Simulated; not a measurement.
Results of a calculation; reference values are marked as such.
Numerical settings for the seaborgium ion Sg2+, [Rn] 5f14 6d3 7s1. Level of theory: scalar-relativistic Kohn-Sham, BLYP, spin-polarised, spherical densities, point nucleus; open shells are filled with parallel spins first (spin-orbit coupling, left out, can overturn this in heavy ions) (a radial shooting solver on a logarithmic mesh with Libxc functionals). The defaults (mesh step 0.008 in ln r, mesh end at 40 bohr or more with all orbitals vanishing there, Anderson mixing 0.5 over 9 steps, residual threshold near 1e-9 with the energy settled to 1e-9 hartree or 1e-11 of itself, here a cap of 91 iterations) give E = -40534.957 hartree and 6d at -20.818 eV in 15 iterations. Run on one thread of a shared host, so times are rough (Arm Neoverse V1): 0.43 s of CPU time, 0.43 s wall, 15 iterations on 2626 mesh points. Changes against that run (0 stands for a change within the tolerance of the run):

setting                     iterations  converged  E (mhartree)  e(6d) (meV)  CPU (s)
mesh step in ln r 0.2                4         no      diverged            -     0.02
mesh step in ln r 0.12               4         no      diverged            -     0.02
mesh step in ln r 0.003             15        yes             0            0      1.2
mesh end (bohr) 12                  15        yes             0            0     0.42
mesh end (bohr) 8                   15        yes       +0.0983         +4.9     0.42
residual threshold 0.01             11        yes             0      +0.0213     0.36
residual threshold 0.1              11        yes             0      +0.0213     0.36
mixing 1.5                          16        yes             0            0     0.46
linear mixing, mixing 1             91         no     +2.67e+05    -5.92e+05      6.2
linear mixing, mixing 0.05          91         no         -44.2        -47.9      2.5
mixing history 20                   19        yes             0            0      0.5
iteration cap 3                      3         no     -1.01e+03         -696     0.13

No run marked as converged misses the energy by more than 1 mhartree. A mesh that ends early acts as a hard wall.
